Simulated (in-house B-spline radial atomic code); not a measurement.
Rf II (Rf+): [Xe] (4f5/2)6 (4f7/2)7 5d10 5f14 6s2 6p6 6d2 7s2 (with a hole in an inner shell)

Method: Dirac-Kohn-Sham PBE0, spherical fractional occupations, Fermi nucleus of rms radius 5.95324 fm. Calculated with an all-electron radial atomic-structure program (B-spline basis).

Screening seen three ways: the hydrogenic charge with the same mean radius, Z_r = [3n² - l(l+1)]/(2<r>), the one with the same energy, Z_e = n√(-2ε), and Slater's rules. Values are occupation-weighted means over j. An effective charge above Z reflects the relativistic contraction of the inner shells.

```csv
shell,electrons,ε (eV),<r> (bohr),Z_r,Z_e,Slater
1s,2,-157400,0.01125,133.37,107.56,103.70
2s,2,-30972,0.04625,129.73,95.42,99.85
2p,6,-25246,0.04464,112.01,86.15,99.85
3s,2,-8174.5,0.1214,111.23,73.53,92.75
3p,6,-6593.9,0.1273,98.22,66.04,92.75
3d,10,-5148.8,0.1187,88.46,58.36,82.85
4s,2,-2268.3,0.2607,92.07,51.65,76.25
4p,6,-1742.2,0.2833,81.19,45.26,76.25
4d,10,-1207.8,0.2955,71.06,37.69,64.85
4f,13,-734.1,0.2832,63.57,29.38,53.80
5s,2,-556.1,0.5235,71.64,31.97,47.20
5p,6,-380.63,0.5902,61.85,26.45,47.20
5d,10,-194.89,0.6815,50.63,18.92,33.85
6s,2,-94.239,1.129,47.82,15.79,15.35
6p,6,-50.322,1.406,37.70,11.54,15.35
5f,14,-36.195,0.8974,35.10,8.16,22.45
7s,2,-14.017,2.946,24.95,7.10,4.15
6d,2,-10.091,2.335,21.84,5.17,4.65
```

The least bound orbital is 6d5/2 at -9.618 eV, while the most diffuse is 7s1/2 (<r> = 2.946 bohr against 2.399 bohr): energy order and size order differ. The part-filled 4f shell lies below the filled 7s shell in orbital energy.

For the 1s electron the small component carries 17.1 % of the norm, the zero-frequency Breit interaction raises the level by 794.6 eV, self-energy by 590.6 eV, and vacuum polarisation lowers it by 179.9 eV.

Caution: exact exchange at fractional occupations of open shells leaves self-interaction of up to several eV.

Cost: the calculation behind this took 1.8 s on one thread (processor not recorded).
